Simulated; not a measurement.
The numbers below are computed, except where a source is named.
Tb13+, 52 electrons, occupied as [Kr] 4d10 4f4 5s2 (the NIST ground configuration).

Code: a radial shooting solver on a logarithmic mesh with Libxc functionals. Model: Dirac Kohn-Sham, PBE, spin-unpolarised, spherical densities, finite nucleus; open shells fill j = l - 1/2 first; Fermi nuclear charge, rms radius 5.06 fm.

Energy parts (Ry):
| part | energy |
|---|---|
| total | -23333.3454 |
| kinetic | 25526.4125 |
| electron-nucleus | -56406.7114 |
| Hartree | 8041.8197 |
| exchange-correlation | -494.8662 |

Orbitals (lengths in bohr, moments of r in powers of bohr; <r^-3> diverges for s and p1/2; r(90%) holds 90 % of the orbital's charge):
orbital	occ.	eigenvalue (Ry)	<r^4>	<r^2>	r(90%)	<r^-3>	small-component weight
1s1/2	2	-3826.691	1.064e-06	0.0006317	0.0389	-	5.88e-02
2s1/2	2	-650.5600	0.0001676	0.009831	0.142	-	1.30e-02
2p1/2	2	-619.2381	0.0001034	0.007126	0.125	-	1.31e-02
2p3/2	4	-564.3722	0.0001371	0.008356	0.134	10440	1.21e-02
3s1/2	2	-159.8457	0.006453	0.06533	0.351	-	4.14e-03
3p1/2	2	-146.2210	0.005846	0.06075	0.343	-	4.08e-03
3p3/2	4	-134.8882	0.007210	0.06773	0.362	2232	3.81e-03
3d3/2	4	-111.3986	0.005177	0.05389	0.334	375.9	3.69e-03
3d5/2	6	-108.9280	0.005523	0.05583	0.339	332.9	3.61e-03
4s1/2	2	-46.93452	0.1482	0.3211	0.764	-	1.36e-03
4p1/2	2	-41.54489	0.1643	0.3341	0.786	-	1.29e-03
4p3/2	4	-38.90528	0.1989	0.3681	0.824	522.9	1.20e-03
4d3/2	4	-29.96629	0.2524	0.4026	0.879	77.50	1.05e-03
4d5/2	6	-29.46807	0.2670	0.4144	0.891	67.90	1.02e-03
4f5/2	4	-18.60178	0.4462	0.4952	1.02	12.57	7.57e-04
4f7/2	0	-18.51219	0.4564	0.5013	1.02	12.22	7.49e-04
5s1/2	2	-19.14491	2.505	1.352	1.54	-	4.44e-04

The highest occupied level is 4f5/2 at -253.09 eV. The electron density at the nucleus is 6.872e+05 e/bohr^3. For comparison, the ionisation energy in NIST's Atomic Spectra Database is 273 eV (theoretical). In exact Kohn-Sham theory the highest level is minus the ionisation energy, but local and semilocal functionals leave it too shallow, through self-interaction and a potential that decays too fast; potentials with the right tail come closer. The density falls to 0.001 e/bohr^3 at r = 2.14 bohr.

Beside tabulated values, note that spin-unpolarised runs miss the spin-polarisation part of the exchange energy of open shells.

Run time: the calculation behind this took 0.13 s of wall time on one thread (processor not recorded).
